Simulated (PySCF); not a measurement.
A GIAO shielding run with PySCF 2.14 (density fitting, non-relativistic, gas phase) on SMILES C#C[Si@]1(C)C[C@@H](N[SiH3])C1, C6H13NSi2:

```
$ OMP_NUM_THREADS=1 python probes_run.py task.json out

{"job": {"kind": "nmr", "xc": "PBE0", "basis": "pcSseg-1"}, "charge": 0, "multiplicity": 1}
C     -3.249546     2.278184    -0.849306
C     -2.575168     1.331284    -0.541472
Si    -1.521087    -0.118809    -0.068347
C     -2.597776    -1.576482     0.497706
C      0.028090     0.363526     0.941645
C      0.911842     0.248059    -0.328023
N      2.144726    -0.465835    -0.161934
Si     3.607102     0.259828     0.365641
C     -0.083424    -0.439844    -1.288510
H     -3.839392     3.106661    -1.119621
H     -1.994794    -2.420415     0.818243
H     -3.241990    -1.911662    -0.308345
H     -3.233030    -1.284016     1.327106
H      0.067310     1.342115     1.412384
H      0.325898    -0.371846     1.688514
H      1.158898     1.246572    -0.693629
H      1.976130    -1.428398     0.093772
H      3.585462     0.816772     1.729496
H      4.586237    -0.824124     0.299729
H      3.885976     1.347742    -0.572031
H     -0.119741     0.011634    -2.275793
H      0.167865    -1.491562    -1.419875
```

Hardware: 1 thread of an Intel Xeon, shared host. The job also computes population analyses, field gradients, ring-centre shieldings.

Task: How large is the calculation?

Result: 84 electrons, 232 basis functions and 1242 auxiliary functions.

Task: How long does it take, and how much memory does it need?

Result: 2.6 min of wall time, with 14 SCF cycles and 5 response iterations; peak memory 0.97 GiB. Times on a shared host scatter by some tens of per cent.
